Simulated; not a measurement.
Program: an electronic-structure code. Geometries: PBE0-D4/def2-TZVP. ΔE: electronic, gas phase. CCSD(T)/CBS adds triple-zeta CCSD(T) − MP2 to the extrapolated MP2 energy (def2 sets, frozen cores). This one scheme is used for every species, atoms too. Functionals use def2-TZVPP. Open shells (•) are unrestricted, without spin–orbit coupling. Spin–orbit coupling would lower the free atoms: a little for B, C, O, Si; strongly for I. Elements past krypton have def2 core potentials. For I outer-core shells are correlated without core-valence functions, so the limit isn't a true one: a few kJ/mol of doubt a bond, and 10 to 20 or more in all where bonds break to atoms. One conformer a species, not always the lowest.

Reaction (atomization): `CB(O)[SiH2]I` → B• + C• + 6 H• + I• + O• + Si•

```tsv
level	ΔE (kJ/mol)
ωB97M-V	3917.6
HF/CBS(def2)	2940.2
```

Q: What does CCSD(T)/CBS give? (Estimate.)

A: the program gave: +3918.7 kJ/mol. The listed levels differ from it by -1.1, -978.5 kJ/mol.

Largest T1 diagnostic among the species: 0.014.

In def2-TZVPP, CCSD(T) changes the Hartree–Fock value by +878.6 kJ/mol (the triples alone add +53.9 kJ/mol) and MP2 changes it by +942.2 kJ/mol; breaking electron pairs costs correlation energy, which Hartree–Fock lacks. The D4 term adds +41.8 kJ/mol with B3LYP and +22.3 kJ/mol with PBE0; it sums over pairs of atoms, weighted by their polarisabilities, and B3LYP, whose exchange is more repulsive, gets the larger term. From PBE to PBE0 (25 % exact exchange), in def2-TZVPP and without D4, ΔE moves by −47.3 kJ/mol: exact exchange takes away binding that semilocal exchange gives to molecules.

B3LYP here is the variant with VWN-RPA as its local correlation; programs differ in this.

For atomizations the MP2-based limit and the directly extrapolated one differ by several kJ/mol either way, and by 10 to 25 for some Ge, Se and Sn compounds, so smaller differences from it don't rank the levels.

Wall-clock times of runs on species here (11 atoms): PBE0-D4/def2-TZVPP single point, 1.9 s; wB97M-V/def2-TZVPP single point, 6.5 s; PBE0-D4/def2-TZVP relaxation, 38 s; CCSD(T)/def2-TZVPP single point, 2.2 min. They ran on 4 threads of Intel Xeon Platinum 8559C. The hosts were shared, so the times are rough. The program was a development build.
